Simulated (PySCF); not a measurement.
Two species compared at the same levels of theory.

First species: C5H9ClOSi.
Atom-mapped SMILES: `[CH:1]#[C:2][Si@@H:3]([Cl:4])[C@@H:5]([CH3:6])[O:7][CH3:8]` (hydrogens: H9 on C1; H10 on Si3; H11 on C5; H12, H13, H14 on C6; H15, H16, H17 on C8)

Second species: C5H9ClOSi.
Atom-mapped SMILES: `[CH3:1][SiH2:2]/[CH:3]=[C:4](/[Cl:5])[C:6]([CH3:7])=[O:8]` (hydrogens: H9, H10, H11 on C1; H12, H13 on Si2; H14 on C3; H15, H16, H17 on C7)

Geometry (GFN2-xTB, Å), atoms numbered from 1 in this order:
```
atom  x, y, z in Å
C1    -2.5215    0.0613    0.2404
Si2   -1.3893   -0.5373   -1.1616
C3     0.1149   -1.4648   -0.4658
C4     1.1355   -0.8281    0.0992
Cl5    2.5274   -1.6620    0.7364
C6     1.1211    0.6387    0.1976
C7     2.3158    1.3249    0.7825
O8     0.1451    1.2426   -0.2022
H9    -2.0524    0.8255    0.8486
H10   -3.4314    0.4799   -0.1765
H11   -2.8047   -0.7634    0.8885
H12   -1.0353    0.4217   -2.2029
H13   -2.1201   -1.6350   -1.8375
H14    0.1426   -2.5408   -0.5374
H15    2.4876    0.9649    1.7952
H16    3.1990    1.0838    0.1934
H17    2.1585    2.4002    0.7921
```

Levels: CAM-B3LYP/def2-SVPD for dipole moment, HOMO energy, LUMO energy, HOMO–LUMO gap, static isotropic polarisability and electronic spatial extent ⟨r²⟩ about the centre of nuclear charge; TDDFT CAM-B3LYP/def2-SVPD for lowest singlet excitation; TDA CAM-B3LYP/def2-SVPD for lowest triplet excitation (Tamm–Dancoff); GFN2-xTB for rotational constant A and rotational constant C. Geometries: GFN2-xTB. Each structure is a single optimised conformer of the isolated species, non-relativistic unless stated; the electronic structure was computed with PySCF and density fitting.

The conformers computed, where there is a choice (atom-mapped SMILES and torsion angles):
- `[CH:1]#[C:2][Si@@H:3]([Cl:4])[C@@H:5]([CH3:6])[O:7][CH3:8]`: C2–Si3–C5–C6 -16°, Si3–C5–O7–C8 168°
- `[CH3:1][SiH2:2]/[CH:3]=[C:4](/[Cl:5])[C:6]([CH3:7])=[O:8]`: C1–Si2–C3–C4 -76°, C3–C4–C6–C7 -177°

| property | column X | column Y |
| --- | --- | --- |
| dipole moment | 2.10 D | 1.62 D |
| HOMO energy | -9.07 eV | -9.17 eV |
| LUMO energy | 0.57 eV | -1.23 eV |
| HOMO–LUMO gap | 9.64 eV | 7.94 eV |
| lowest singlet excitation | 6.02 eV | 3.96 eV |
| lowest triplet excitation (Tamm–Dancoff) | 5.01 eV | 3.23 eV |
| static isotropic polarisability | 100.2 au | 103.7 au |
| electronic spatial extent ⟨r²⟩ about the centre of nuclear charge | 1669 bohr² | 1601 bohr² |
| rotational constant A | 1.770 GHz | 2.315 GHz |
| rotational constant C | 0.712 GHz | 0.726 GHz |

(1) Which column belongs to which species?

(2) How does each property change from the first species to the second?

## Answers

(1) Column X is the first species and column Y the second. The first has 17 atoms and 78 electrons, the second 17 and 78.

(2) dipole moment -0.48 D; HOMO energy -0.10 eV; LUMO energy -1.80 eV; HOMO–LUMO gap -1.70 eV; lowest singlet excitation -2.06 eV; lowest triplet excitation (Tamm–Dancoff) -1.78 eV; static isotropic polarisability +3.5 au; electronic spatial extent ⟨r²⟩ about the centre of nuclear charge -68 bohr²; rotational constant A +0.545 GHz; rotational constant C +0.014 GHz.

On the first: The principal polarisabilities are 84.5, 100.6 and 115.5 au; their mean is the isotropic value. The 8 singlets span 6.02 to 7.77 eV, and their oscillator strengths add up to 0.07. GFN2-xTB frequencies show an imaginary mode (20i cm⁻¹), so this geometry is no minimum at that level.

On the second: No computed singlet falls in the visible range (750 to 380 nm, 1.65 to 3.26 eV); S1 lies 0.70 eV above its blue end. The vertical singlet–triplet gap S1 − T1 is 0.73 eV (TDDFT singlet less Tamm–Dancoff triplet; S1: HOMO−1→LUMO, weight 0.78; T1: HOMO→LUMO, weight 0.77).

Timing: of two timed runs behind this (TDDFT CAM-B3LYP/def2-SVPD; inputs of 17 atoms), the shorter took 2 min of wall time and the longer 2.3 min, on one thread of Arm Neoverse N1. The hosts were shared with other jobs, which can slow a run.
